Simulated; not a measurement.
# Nudged elastic band run: CH5GaO

Input file:

```yaml
crystal:
  periodic: [false, false, false]
  atoms:
    - { symbol: Ga, position_ang: [0.379618, -0.017035, -0.117541] }
    - { symbol: O, position_ang: [0.614159, -0.119813, 1.685305] }
    - { symbol: H, position_ang: [-0.222062, -0.159684, 2.185032] }
    - { symbol: H, position_ang: [1.766675, 0.043703, -0.858261] }
    - { symbol: C, position_ang: [-1.462372, -0.006582, -0.847833] }
    - { symbol: H, position_ang: [-1.973711, -0.952647, -0.613966] }
    - { symbol: H, position_ang: [-2.051227, 0.805797, -0.397065] }
    - { symbol: H, position_ang: [-1.46748, 0.124861, -1.937971] }
basis:
  gaussian: { orbitals: def2-mTZVP }
hamiltonian:
  xc: pbe
neb:
  order_check: false
  images: 9
  f_tol: 0.05
  max_iterations: 60
  final_atoms:
    - { symbol: Ga, position_ang: [0.48157906, 0.23808115, -1.37673783] }
    - { symbol: O, position_ang: [0.78495339, 0.17442717, 1.06203336] }
    - { symbol: H, position_ang: [0.05443062, -0.33738198, 1.46285678] }
    - { symbol: H, position_ang: [1.60041447, -0.30520917, 1.30302414] }
    - { symbol: C, position_ang: [-1.5367943, 0.02309745, -0.90877477] }
    - { symbol: H, position_ang: [-1.74343704, -0.97612915, -0.47880619] }
    - { symbol: H, position_ang: [-1.87063551, 0.77637939, -0.17169595] }
    - { symbol: H, position_ang: [-2.18691069, 0.12533514, -1.79419954] }
  initial_path:
    images:
      - { positions_ang: [[0.379618, -0.017035, -0.117541], [0.614159, -0.119813, 1.685305], [-0.222062, -0.159684, 2.185032], [1.766675, 0.043703, -0.858261], [-1.462372, -0.006582, -0.847833], [-1.973711, -0.952647, -0.613966], [-2.051227, 0.805797, -0.397065], [-1.46748, 0.124861, -1.937971]] }
      - { positions_ang: [[0.30383565, -0.01376356, -0.09469236], [0.74927978, -0.09731154, 1.65078346], [-0.10119832, -0.18568365, 2.11890992], [1.76479837, 0.03450047, -0.64381419], [-1.51392154, -0.00446781, -0.87478636], [-2.03480611, -0.94755611, -0.64190186], [-2.10536685, 0.82117871, -0.45163745], [-1.47902097, 0.11170349, -1.96516116]] }
      - { positions_ang: [[0.22805329, -0.01049213, -0.07184371], [0.88440056, -0.07481009, 1.61626193], [0.01966535, -0.21168329, 2.05278784], [1.76292174, 0.02529794, -0.42936738], [-1.56547108, -0.00235361, -0.90173972], [-2.09590121, -0.94246522, -0.66983772], [-2.1595067, 0.83656042, -0.50620991], [-1.49056195, 0.09854598, -1.99235133]] }
      - { positions_ang: [[0.15227094, -0.00722069, -0.04899507], [1.01952134, -0.05230863, 1.58174039], [0.14052903, -0.23768294, 1.98666576], [1.7610451, 0.0160954, -0.21492057], [-1.61702062, -0.00023942, -0.92869308], [-2.15699632, -0.93737433, -0.69777359], [-2.21364655, 0.85194212, -0.56078236], [-1.50210292, 0.08538847, -2.01954149]] }
      - { positions_ang: [[0.07648858, -0.00394926, -0.02614643], [1.15464211, -0.02980717, 1.54721885], [0.26139271, -0.26368258, 1.92054369], [1.75916847, 0.00689287, -0.00047376], [-1.66857016, 0.00187478, -0.95564644], [-2.21809142, -0.93228344, -0.72570945], [-2.2677864, 0.86732383, -0.61535481], [-1.51364389, 0.07223097, -2.04673165]] }
      - { positions_ang: [[0.00070623, -0.00067782, -0.00329778], [1.28976289, -0.00730572, 1.51269732], [0.38225638, -0.28968223, 1.85442161], [1.75729184, -0.00230966, 0.21397305], [-1.7201197, 0.00398897, -0.9825998], [-2.27918653, -0.92719255, -0.75364531], [-2.32192625, 0.88270554, -0.66992727], [-1.52518487, 0.05907346, -2.07392181]] }
      - { positions_ang: [[0.0968808, 0.04707397, -0.27798579], [1.18880099, 0.02904086, 1.42256453], [0.31669123, -0.29922218, 1.77610864], [1.72591637, -0.06288956, 0.43178327], [-1.68345462, 0.00781067, -0.9678348], [-2.17203663, -0.93697987, -0.69867748], [-2.23166811, 0.86144031, -0.570281], [-1.65753003, 0.07232579, -2.01797736]] }
      - { positions_ang: [[0.19305536, 0.09482577, -0.5526738], [1.08783909, 0.06538744, 1.33243174], [0.25112608, -0.30876213, 1.69779568], [1.69454089, -0.12346946, 0.64959349], [-1.64678954, 0.01163236, -0.95306979], [-2.06488673, -0.94676719, -0.64370966], [-2.14140996, 0.84017508, -0.47063474], [-1.7898752, 0.08557813, -1.9620329]] }
      - { positions_ang: [[0.28922993, 0.14257756, -0.82736181], [0.98687719, 0.10173402, 1.24229894], [0.18556093, -0.31830208, 1.61948271], [1.66316542, -0.18404937, 0.86740371], [-1.61012446, 0.01545406, -0.93830479], [-1.95773684, -0.95655451, -0.58874183], [-2.05115181, 0.81890985, -0.37098848], [-1.92222036, 0.09883047, -1.90608845]] }
      - { positions_ang: [[0.3854045, 0.19032935, -1.10204982], [0.88591529, 0.13808059, 1.15216615], [0.11999578, -0.32784203, 1.54116974], [1.63178995, -0.24462927, 1.08521392], [-1.57345938, 0.01927575, -0.92353978], [-1.85058694, -0.96634183, -0.53377401], [-1.96089366, 0.79764462, -0.27134222], [-2.05456553, 0.11208281, -1.85014399]] }
      - { positions_ang: [[0.48157906, 0.23808115, -1.37673783], [0.78495339, 0.17442717, 1.06203336], [0.05443062, -0.33738198, 1.46285678], [1.60041447, -0.30520917, 1.30302414], [-1.5367943, 0.02309745, -0.90877477], [-1.74343704, -0.97612915, -0.47880619], [-1.87063551, 0.77637939, -0.17169595], [-2.18691069, 0.12533514, -1.79419954]] }
```

Launched with:

```bash
$ dft run input.yaml --threads 2 --pin off --max-ram 3072MiB --backend cpu --events-out ev --progress --plain --runs-dir out
```

Output, in part (warnings, iteration lines, the closing report on the highest movable image, with atoms numbered from 0):

```
NEB end point (image 0): max|allowed force component| = 1.614e-2 eV/Å (the criterion of neb.relax_end_points is 1.000e-2)
NEB end point (image 10): max|allowed force component| = 8.963e-3 eV/Å (the criterion of neb.relax_end_points is 1.000e-2)
NEB iter   1: max|band force component| = 1.122e1 eV/Å  barrier→ = 4.3692 eV  barrier← = 3.3716 eV  Δτ_max = 0.2000 Å  (329 SCF iters)
NEB iter   2: max|band force component| = 2.404e0 eV/Å  barrier→ = 3.2126 eV  barrier← = 2.2149 eV  Δτ_max = 0.2000 Å  (319 SCF iters)
NEB iter   3: max|band force component| = 1.478e0 eV/Å  barrier→ = 2.5887 eV  barrier← = 1.5910 eV  Δτ_max = 0.1712 Å  (299 SCF iters)
NEB iter   4: max|band force component| = 8.051e-1 eV/Å  barrier→ = 2.3059 eV  barrier← = 1.3082 eV  Δτ_max = 0.1991 Å  (281 SCF iters)
NEB iter   5: max|band force component| = 5.266e-1 eV/Å  barrier→ = 2.2330 eV  barrier← = 1.2353 eV  Δτ_max = 0.1538 Å  (292 SCF iters)
NEB iter   6: max|band force component| = 6.583e-1 eV/Å  barrier→ = 2.2158 eV  barrier← = 1.2181 eV  Δτ_max = 0.0762 Å  (283 SCF iters)
NEB iter   7: max|band force component| = 6.438e-1 eV/Å  barrier→ = 2.1808 eV  barrier← = 1.1832 eV  CI = image 5  Δτ_max = 0.0778 Å  (270 SCF iters)
NEB iter   8: max|band force component| = 2.672e-1 eV/Å  barrier→ = 2.2018 eV  barrier← = 1.2042 eV  CI = image 5  Δτ_max = 0.1516 Å  (267 SCF iters)
NEB iter   9: max|band force component| = 3.312e-1 eV/Å  barrier→ = 2.1956 eV  barrier← = 1.1979 eV  CI = image 5  Δτ_max = 0.0767 Å  (286 SCF iters)
NEB iter  10: max|band force component| = 2.734e-1 eV/Å  barrier→ = 2.1946 eV  barrier← = 1.1970 eV  CI = image 5  Δτ_max = 0.0533 Å  (276 SCF iters)
NEB iter  11: max|band force component| = 2.858e-1 eV/Å  barrier→ = 2.1944 eV  barrier← = 1.1968 eV  CI = image 5  Δτ_max = 0.0775 Å  (279 SCF iters)
NEB iter  12: max|band force component| = 1.891e-1 eV/Å  barrier→ = 2.1944 eV  barrier← = 1.1967 eV  CI = image 5  Δτ_max = 0.0780 Å  (278 SCF iters)
NEB iter  13: max|band force component| = 1.129e-1 eV/Å  barrier→ = 2.1943 eV  barrier← = 1.1967 eV  CI = image 5  Δτ_max = 0.0777 Å  (278 SCF iters)
NEB iter  14: max|band force component| = 9.915e-2 eV/Å  barrier→ = 2.1943 eV  barrier← = 1.1967 eV  CI = image 5  Δτ_max = 0.0160 Å  (280 SCF iters)
NEB iter  15: max|band force component| = 5.007e-2 eV/Å  barrier→ = 2.1943 eV  barrier← = 1.1967 eV  CI = image 5  Δτ_max = 0.0424 Å  (284 SCF iters)
NEB iter  16: max|band force component| = 2.011e-2 eV/Å  barrier→ = 2.1943 eV  barrier← = 1.1967 eV  CI = image 5  Δτ_max = 0.0000 Å  (733 SCF iters)
Total energy: -55531.33843662 eV, -2040.7390470525 hartree
Atom 0 at     0.334395     0.003117    -0.593154 Å, force    -0.001682    -0.001810    -0.000353 eV/Å
Atom 1 at     0.706289     0.249046     1.437538 Å, force     0.000063     0.001786    -0.000066 eV/Å
Atom 2 at     0.500663    -0.513946     2.020097 Å, force     0.000366    -0.000565    -0.000805 eV/Å
Atom 3 at     1.666432    -0.121606     0.391536 Å, force    -0.000269     0.000044     0.000769 eV/Å
Atom 4 at    -1.623170     0.024184    -0.999204 Å, force     0.001607     0.000218     0.000581 eV/Å
Atom 5 at    -2.080737    -0.904217    -0.621143 Å, force     0.000189     0.000363    -0.000962 eV/Å
Atom 6 at    -2.081771     0.870833    -0.465653 Å, force    -0.000240    -0.000436     0.000220 eV/Å
Atom 7 at    -1.838503     0.111188    -2.072316 Å, force    -0.000033     0.000400     0.000617 eV/Å
Dipole moment:    -0.254425    -0.258684    -0.147954 e Å
```

It converged. The profile has 2 maxima (images 2, 5) with wells between them (image 3): this band takes more than one step, which may be the mechanism or a detour left from its start path. Neighbouring images differ by up to 1.4 eV, so the band resolves the path poorly. A vibrational analysis at the climbing image gives one clearly imaginary mode, 1187i cm⁻¹: a first-order saddle point. The orbitals stay closed-shell, which can raise the energy where a bond breaks towards radicals; this wasn't checked here.

Final band (atoms are numbered from 1 in the order of the input):

```csv
image,path coordinate (Å),energy (eV),Ga1–O2 (Å),Ga1–H4 (Å),O2–H4 (Å)
0,0.00,0.00,1.82,1.57,2.80
1,0.77,0.11,1.81,1.58,2.73
2,1.54,0.11,1.81,1.58,2.96
3,2.32,0.01,1.82,1.58,2.83
4,3.09,0.79,1.85,1.56,2.31
5,3.86,2.19,2.08,1.66,1.47
6,4.28,1.45,2.26,1.94,1.06
7,4.70,1.08,2.48,2.41,0.98
8,5.12,1.02,2.51,2.75,0.98
9,5.53,1.00,2.48,2.88,0.98
10,5.95,1.00,2.46,2.95,0.98
```

The run took 3.5 min on 2 threads of Arm Neoverse V2, on a shared host, peak memory 0.16 GiB.
